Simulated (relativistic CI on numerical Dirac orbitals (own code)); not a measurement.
**At¹³⁺: sensitivity of the levels to the model**

Base calculation: Dirac-Coulomb-Breit CI, orbitals from a KLI potential per configuration, QED by a radiative potential, unscaled Slater integrals.

Configurations in the expansion (outside the closed core [Kr] 4d10 4f14): 5s2 5p6 5d4, 5s2 5p6 5d3 5f, 5s2 5p5 5d5, 5s2 5p6 5d3 6s, 5s2 5p6 5d3 6p, 5s2 5p6 5d3 5g, 5s 5p6 5d5, 5s2 5p6 5d2 6s 6p, 5s2 5p6 5d2 5f 6s, 5s2 5p6 5d3 6d, 5s2 5p6 5d3 7s, 5s2 5p5 5d4 6s, 5s2 5p6 5d2 6s2, 5s2 5p6 5d 5f 6s2, 5s2 5p6 5d 6s2 6p, 5s2 5p6 5d 5g 6s2. Double excitations out of closed p, d and f shells are left out; levels of such configurations are missing from the list, as are those of other unlisted configurations, and high levels can miss mixing partners.

Variants: (1) configuration mixing switched off. Shifts of the energy above 5s2 5p6 5d4 3P_0, in cm⁻¹, for the lowest level and the first level of each name with at least 55 % of one term (blank where a level changes its place among those of its configuration and J or its character, or is not in the variant):

```csv
Level,Base,Δ(1)
5s2 5p6 5d4 3P_0,0.0,0.0
5s2 5p6 5d4 5D_1,26921.7,-300.7
5s2 5p6 5d4 5D_2,41981.7,-149.9
5s2 5p6 5d4 5D_0,69520.3,+226.0
5s2 5p6 5d4 3H_5,84503.6,-46.4
5s2 5p6 5d4 3P_1,86803.8,+763.6
5s2 5p6 5d4 3H_6,89847.4,-202.1
5s2 5p6 5d4 3G_4,95486.5,+735.2
5s2 5p6 5d4 3D_1,127197.4,+1181.4
5s2 5p6 5d4 3G_5,127630.4,+343.5
5s2 5p6 5d4 1I_6,130513.1,-141.2
5s2 5p6 5d4 3P_2,133722.6,+1659.5
5s2 5p6 5d4 1G_4,166903.2,+493.4
5s2 5p6 5d4 1D_2,169039.9,+1762.9
```

At this charge energies of transitions that change n are usually good to better than 1 %, and those within a shell (Δn = 0) to a few per cent. Terms inside the open d or f shell come out 10 to 20 % too wide with unscaled integrals. Levels and lines within the n = 5 or 6 shells can be off by up to 10 % or somewhat more, and those that change n by about 2 %, since core polarisation is missing.

Ionisation energy from the two ground configurations alone: base 263.376 eV. The NIST ASD value (theoretical) is 263 eV.

LS names give the leading component of a level, which can be under half, so a name can repeat, a term be missing and a line seem to break the LS rules.

Time and hardware: of two timed runs behind this, the shorter needed 3.3 s of wall time and the longer 3.4 s, on one thread of Arm Neoverse N1. The hosts were shared with other jobs, which can slow a run.
